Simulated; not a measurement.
Species: Ac. Configuration: [Hg] 6p5 6d1 7s2 7d1 (not the ground configuration).

Calculated with a radial shooting solver on a logarithmic mesh with Libxc functionals: Dirac Kohn-Sham, LDA (Slater exchange, Perdew-Wang correlation), spin-unpolarised, spherical densities, finite nucleus; open shells fill j = l - 1/2 first; Fermi nuclear charge, rms radius 5.6697 fm.

Energy parts (hartree):
total: -25759.5728
kinetic: 30975.5585
electron-nucleus: -65962.4067
Hartree: 9664.0953
exchange-correlation: -436.8200

Orbitals (lengths in bohr, moments of r in powers of bohr; r(90%) holds 90 % of the orbital's charge):
| orbital | occ. | eigenvalue (hartree) | <r^4> | <1/r> | r(90%) | small-component weight |
|---|---|---|---|---|---|---|
| 1s1/2 | 2 | -3920.580 | 2.342e-07 | 115.5 | 0.0265 | 1.18e-01 |
| 2s1/2 | 2 | -723.3448 | 0.00003230 | 29.01 | 0.0939 | 2.76e-02 |
| 2p1/2 | 2 | -697.5323 | 0.00001861 | 28.99 | 0.0815 | 2.77e-02 |
| 2p3/2 | 4 | -578.2402 | 0.00003337 | 21.93 | 0.0945 | 2.38e-02 |
| 3s1/2 | 2 | -180.5254 | 0.001153 | 10.59 | 0.228 | 9.41e-03 |
| 3p1/2 | 2 | -168.6394 | 0.0009816 | 10.51 | 0.220 | 9.38e-03 |
| 3p3/2 | 4 | -141.4066 | 0.001504 | 8.645 | 0.245 | 8.21e-03 |
| 3d3/2 | 4 | -122.0538 | 0.0009608 | 8.551 | 0.219 | 8.10e-03 |
| 3d5/2 | 6 | -116.4296 | 0.001088 | 8.162 | 0.226 | 7.80e-03 |
| 4s1/2 | 2 | -44.99976 | 0.02392 | 4.533 | 0.484 | 3.37e-03 |
| 4p1/2 | 2 | -39.67694 | 0.02454 | 4.428 | 0.488 | 3.27e-03 |
| 4p3/2 | 4 | -32.69114 | 0.03643 | 3.782 | 0.539 | 2.82e-03 |
| 4d3/2 | 4 | -24.06411 | 0.03917 | 3.600 | 0.551 | 2.61e-03 |
| 4d5/2 | 6 | -22.76837 | 0.04380 | 3.463 | 0.566 | 2.50e-03 |
| 4f5/2 | 6 | -11.45088 | 0.05059 | 3.180 | 0.587 | 2.16e-03 |
| 4f7/2 | 8 | -11.12446 | 0.05347 | 3.129 | 0.595 | 2.11e-03 |
| 5s1/2 | 2 | -9.85733 | 0.4599 | 1.985 | 1.01 | 1.04e-03 |
| 5p1/2 | 2 | -7.84385 | 0.5655 | 1.873 | 1.07 | 9.51e-04 |
| 5p3/2 | 4 | -6.26507 | 0.8523 | 1.636 | 1.18 | 8.00e-04 |
| 5d3/2 | 4 | -3.31758 | 1.568 | 1.405 | 1.38 | 6.14e-04 |
| 5d5/2 | 6 | -3.08898 | 1.777 | 1.355 | 1.42 | 5.81e-04 |
| 6s1/2 | 2 | -1.71822 | 11.31 | 0.8345 | 2.25 | 2.49e-04 |
| 6p1/2 | 2 | -1.14792 | 18.52 | 0.7379 | 2.55 | 1.99e-04 |
| 6p3/2 | 3 | -0.88594 | 29.93 | 0.6446 | 2.88 | 1.59e-04 |
| 6d3/2 | 1 | -0.24913 | 164.9 | 0.4343 | 4.42 | 7.27e-05 |
| 6d5/2 | 0 | -0.22888 | 194.3 | 0.4163 | 4.60 | 6.71e-05 |
| 7s1/2 | 2 | -0.26517 | 409.9 | 0.3277 | 5.53 | 4.46e-05 |
| 7d3/2 | 1 | -0.02709 | 26150 | 0.1140 | 15.8 | 5.31e-06 |
| 7d5/2 | 0 | -0.02594 | 28670 | 0.1108 | 16.2 | 5.04e-06 |

The highest occupied level is 7d3/2 at -0.737 eV. The configuration is held as typed, so some empty levels lie below it. Summed over all electrons, <r^2> = 222.4 bohr^2, which gives a Langevin (diamagnetic) susceptibility term of -176 x 10^-6 cm^3/mol.

The calculation behind this took 0.16 s on one thread (processor not recorded).
